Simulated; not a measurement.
Values are calculated unless marked as measured or tabulated.
Ar V, 14 electrons, occupied as [He] 2s2 2p5 3s2 3p2 4f1 (not the ground configuration).

Level of theory: scalar-relativistic Kohn-Sham, PBEsol, spin-polarised, spherical densities, finite nucleus; open shells are filled with parallel spins first; Fermi nuclear charge, rms radius 3.4274 fm (a radial shooting solver on a logarithmic mesh with Libxc functionals).

Energy parts (hartree):
part                       energy
total                  -512.25220
kinetic                 515.08874
electron-nucleus      -1176.92577
Hartree                 176.19591
exchange-correlation    -26.61109

Orbitals (lengths in bohr, moments of r in powers of bohr; r(90%) holds 90 % of the orbital's charge):
\begin{tabular}{lrrrr}
orbital & occ. & eigenvalue (hartree) & r(90%) & <r^2> \\ \hline
1s up & 1 & -119.3019 & 0.153 & 0.009898 \\
1s down & 1 & -119.1828 & 0.153 & 0.009880 \\
2s up & 1 & -14.90667 & 0.629 & 0.1934 \\
2s down & 1 & -14.72406 & 0.630 & 0.1943 \\
2p up & 3 & -12.58332 & 0.598 & 0.1627 \\
2p down & 2 & -12.36655 & 0.600 & 0.1641 \\
3s up & 1 & -3.56070 & 1.72 & 1.569 \\
3s down & 1 & -3.39172 & 1.74 & 1.595 \\
3p up & 2 & -2.94660 & 1.83 & 1.719 \\
3p down & 0 & -2.78006 & 1.85 & 1.762 \\
4f up & 1 & -0.72358 & 4.78 & 11.82 \\
\end{tabular}

The highest occupied level is 4f up at -19.690 eV. The configuration is held as typed, so some empty levels lie below it. Summed over all electrons, <r^2> = 19.65 bohr^2, which gives a Langevin (diamagnetic) susceptibility term of -15.6 x 10^-6 cm^3/mol. The spin density at the nucleus is -0.732 e/bohr^3 (1s -2.641, 2s 1.592, 3s 0.318). The electron density at the nucleus is 4377 e/bohr^3 (large components only). Spin moment in Bohr magnetons: 4.

Run time: the calculation behind this took 0.14 s of wall time on one thread (processor not recorded).
